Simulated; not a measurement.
Reactions of C2H7NOSi (`NC([SiH3])=CO`).

Program: an electronic-structure code. Geometries: PBE0-D4/def2-TZVP. ΔE: electronic, gas phase. CCSD(T)/CBS adds triple-zeta CCSD(T) − MP2 to the extrapolated MP2 energy (def2 sets, frozen cores). This one scheme is used for every species. Double bonds are as drawn, so ΔE can hold a change between cis and trans. Functionals use def2-TZVPP. For Ge outer-core shells are correlated without core-valence functions, which leaves a few kJ/mol of doubt a bond. Scalar relativity is left out up to krypton. One conformer a species, not always the lowest.

```
                                                                               reaction  MP2/CBS(def2) (kJ/mol)  ωB97X-V (kJ/mol)  B2PLYP (kJ/mol)  CCSD(T)/CBS(def2) (kJ/mol)
                        `N/C([SiH3])=C\O` + `[NH2][GeH3]` → `[SiH3][GeH3]` + `NC(N)=CO`                      56                43               47                          47
                                          `N/C([SiH3])=C\O` + H–F → `N/C(F)=C\O` + SiH₄                      98                63               68                          83
                                                  `N/C([SiH3])=C\O` → `C/C(O)=N\[SiH3]`                    -117              -119             -120                        -113
              `N/C([SiH3])=C\O` + `ClC1=C[SiH2]1` → `[SiH3]C1=C[SiH2]1` + `N/C(Cl)=C\O`                     -10               -12              -10                         -12
                                                     `N/C([SiH3])=C\O` → `C1CO[SiH2]N1`                    -211              -205             -194                        -202
                    `N/C([SiH3])=C\O` + `B/C=C(/O)F` → `B/C=C(\F)[SiH3]` + `N/C(O)=C\O`                      70                68               67                          63
`N/C([SiH3])=C\O` + `[SiH3]/C=C(\[SiH3])Cl` → `[SiH3]C=C([SiH3])[SiH3]` + `N/C(Cl)=C\O`                      14                11               14                          12
```

Largest T1 diagnostic: 0.013, for `C/C(O)=N\[SiH3]`.

Wall-clock times of runs on species here (2 to 15 atoms): PBE0-D4/def2-TZVPP single point (17 runs), 0.15 to 11 s each on 2 to 4 threads, plus one NVIDIA H100 GPU for one of the runs; PBE0-D4/def2-TZVP vibrational analysis (11 runs), 1.2 s to 5.3 min each on 2 to 4 threads. They ran on various AMD EPYC, Arm Neoverse and Intel Xeon processors (where recorded). Some hosts and some GPUs were shared with other jobs. The program was a development build.
